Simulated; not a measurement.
`[BH2][Zn][S][SiH3]` + `CF` → `BF` + `[CH3][Zn][S][SiH3]`  (formal exchange of groups at a B–Zn bond)

Gas-phase electronic energies from the program, PBE0-D4/def2-TZVP geometries. CBS: MP2 limit from def2 TZ/QZ plus the TZ coupled-cluster correction, frozen cores. This one scheme is used for every species. DFT in def2-TZVPP. Scalar relativity is left out up to krypton. Each species was taken in one conformer, which may not be the lowest.

Is it downhill or uphill in electronic energy at CCSD(T)/CBS, and by how much? (An estimate is asked.)

The calculation gave: Downhill: ΔE = -243.4 kJ/mol.

What do these levels give: LDA (SPW92), BHLYP-D4, r2SCAN, RPA@PBE/def2-TZVPP, HF/def2-TZVPP, CCSD/CBS(def2)? (Estimate.)

The program gave: LDA (SPW92) -241.7, BHLYP-D4 -239.8, r2SCAN -239.6, RPA@PBE/def2-TZVPP -237.7, HF/def2-TZVPP -234.2, CCSD/CBS(def2) -241.5 kJ/mol.

Largest T1 diagnostic among the species: 0.014.

At CCSD(T), def2-SVP lies −5.4 kJ/mol from the extrapolated value and def2-TZVPP −1.2 kJ/mol. From BLYP to BHLYP (50 % exact exchange), in def2-TZVPP and without D4, ΔE moves by −5.0 kJ/mol. Leaving LDA and LC-ωPBE aside and taking each functional with its dispersion term where it has one, the values, not all of them listed here, spread over 15.7 kJ/mol, from PBE-QIDH to revPBE-D4. LDA lies −9.2 kJ/mol from PBE without D4.

Wall-clock times of runs on species here (4 to 10 atoms): CCSD(T)/def2-SVP single point (2 runs), 0.2 to 0.25 s each on 2 threads; PBE0-D4/def2-TZVP vibrational analysis (4 runs), 2.1 s to 1.9 min each on 2 to 4 threads. They ran on AMD EPYC 7B13 or Intel Xeon Platinum 8488C (where recorded). Some hosts were shared, and the program was a development build.
